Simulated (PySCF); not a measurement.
Isomers of C3H5FSSi. Theory: TDDFT PBE0/def2-SVPD, vertical, gas phase, core orbitals frozen in the response in PySCF. Geometries: GFN2-xTB; one conformer of each isolated species. Triplets are in the Tamm–Dancoff approximation.

**Question.** Rank by computed HOMO–LUMO gap, lowest first.
A. `F[C@@H]1[SiH2]C=CS1`
B. `FCC([SiH3])=C=S`
C. `CS[Si@H](F)C#C`
D. `FCC1=C[SiH2]S1`
E. `FC[SiH2]C=C=S`

**Answer.** B (4.39 eV), E (4.60 eV), D (5.66 eV), A (5.87 eV), C (6.37 eV).

```json
{"SMILES": "FCC([SiH3])=C=S", "gap (eV)": "4.39", "first f ≥ 0.01 (nm)": "194", "S1 (eV)": "2.66", "α (au)": "90.0", "LUMO (eV)": "-2.35", "S1 mainly": "H→L (100%)"}
{"SMILES": "FC[SiH2]C=C=S", "gap (eV)": "4.60", "first f ≥ 0.01 (nm)": "212", "S1 (eV)": "2.85", "α (au)": "89.9", "LUMO (eV)": "-2.17", "S1 mainly": "H→L (100%)"}
{"SMILES": "FCC1=C[SiH2]S1", "gap (eV)": "5.66", "first f ≥ 0.01 (nm)": "256", "S1 (eV)": "4.34", "α (au)": "80.7", "LUMO (eV)": "-0.83", "S1 mainly": "H→L (98%)"}
{"SMILES": "F[C@@H]1[SiH2]C=CS1", "gap (eV)": "5.87", "first f ≥ 0.01 (nm)": "253", "S1 (eV)": "4.89", "α (au)": "79.5", "LUMO (eV)": "-0.80", "S1 mainly": "H→L (88%)"}
{"SMILES": "C#C[Si@@H](F)SC", "gap (eV)": "6.37", "first f ≥ 0.01 (nm)": "225", "S1 (eV)": "5.14", "α (au)": "79.2", "LUMO (eV)": "-0.82", "S1 mainly": "H→L (85%)"}
```

H and L stand for HOMO and LUMO.

Time and hardware: 5 timed runs behind this (TDDFT PBE0/def2-SVPD; inputs of 11 atoms) took 8.8 to 41 s of wall time each (median 40 s), on one thread of AMD EPYC 9R45 or Arm Neoverse N1. The hosts were shared with other jobs, which can slow a run.
